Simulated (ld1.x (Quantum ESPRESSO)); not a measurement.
curium: variants of one TM potential

Base potential:

```json
{
  "Element": "Cm",
  "Generator": "ld1.x (Quantum ESPRESSO) 7.5",
  "Type": "norm-conserving Troullier–Martins (Kleinman–Bylander form)",
  "Functional": "LDA (PZ)",
  "Relativity": "scalar-relativistic",
  "Frozen core": "[Xe] 4f14 5d10 6s2",
  "Valence charge": "16",
  "Reference configuration": "5f7 6p6 6d1 7s1.5 7p0.5",
  "Partial waves": "7s (bound): rc 2.45 bohr; 6p (bound): rc 2.60 bohr; 5f (bound): rc 1.65 bohr; 6d (bound): rc 2.35 bohr",
  "Local potential": "the d channel",
  "Core correction": "none"
}
```

Occupied shells without a wave of their own: 7p. They enter only through the test configuration that unscreens the potential.

All-electron outer shells of the reference configuration (LDA (PZ), scalar-relativistic, ld1.x):

| shell | level (eV) | outermost node (bohr) | outermost maximum (bohr) |
| --- | --- | --- | --- |
| 5d | -121.84 | 0.40 | 0.73 |
| 6s | -57.10 | 0.71 | 1.23 |
| 6p | -26.91 | 0.82 | 1.49 |
| 5f | -7.73 | 0.40 | 0.91 |
| 7s | -5.24 | 1.60 | 3.19 |
| 6d | -2.81 | 0.98 | 2.25 |
| 7p | -1.58 | 2.05 | 4.70 |

Cutoffs, loose and tight: the cutoffs (Ry, on a coarse ladder) from which the occupation-weighted sum of valence levels, in a spherical-Bessel basis at the reference potential, stays within 10 and 1 mRy of its value at 400 Ry. They do not see the model core or the augmentation charge, which bear on the density cutoff. Test errors are all-electron minus pseudo excitation energies from the reference, over the configurations 5f7 6p6 6d1 7s2 7p0; 5f7 6p6 6d1 7s1 7p0; 5f7 6p6 6d1 7s0 7p0; 5f8 6p6 6d0 7s1 7p0; 5f7 6p6 6d1.5 7s1.5 7p0; 5f7 6p6 6d0 7s2 7p0; 5f7 6p6 6d0 7s0 7p0 (two spin-polarised tests are not counted in the largest error). A dash means not determined; rows that change the core or the reference have their own tests. The largest error is taken over the tests solved by every variant that gives reliable tests at all: 5f7 6p6 6d0 7s0 7p0; 5f7 6p6 6d0 7s2 7p0; 5f7 6p6 6d1 7s0 7p0; 5f7 6p6 6d1 7s1 7p0.

A true bound ghost makes a file unfit for plane-wave use even where its test errors are small: the radial tests pick states by their node count and pass the ghost by. Where a test does run into it, the solver fails or the error is huge.

On the changes marked as counting shells twice: ld1.x takes every shell without a wave as core, so the model core holds the marked electrons as well and exchange and correlation see them twice. This cancels in the reference configuration, but the file is broken for other ones, and its errors say nothing about a proper core correction.

```tsv
change	outcome	cutoff, loose	cutoff, tight	bound ghosts	largest test error (meV)
base	generated	110 Ry	140 Ry	s	-169
core correction a·sin(br)/r model core inside 0.74 bohr (7p counted twice)	generated	110 Ry	140 Ry	s	-461
core correction a·sin(br)/r model core inside 1.06 bohr (7p counted twice)	generated	110 Ry	140 Ry	s	-461
core correction a·sin(br)/r model core inside 1.38 bohr (7p counted twice)	generated	110 Ry	140 Ry	s	-461
core correction a·sin(br)/r model core inside 1.66 bohr (7p counted twice)	generated	110 Ry	140 Ry	s	-460
core correction a·sin(br)/r model core inside 2.00 bohr (7p counted twice)	generated	110 Ry	140 Ry	s	-459
```

Cost: 6 timed runs behind this took 3.7 to 7.5 s of wall time each (median 5 s), on one thread (processor not recorded).
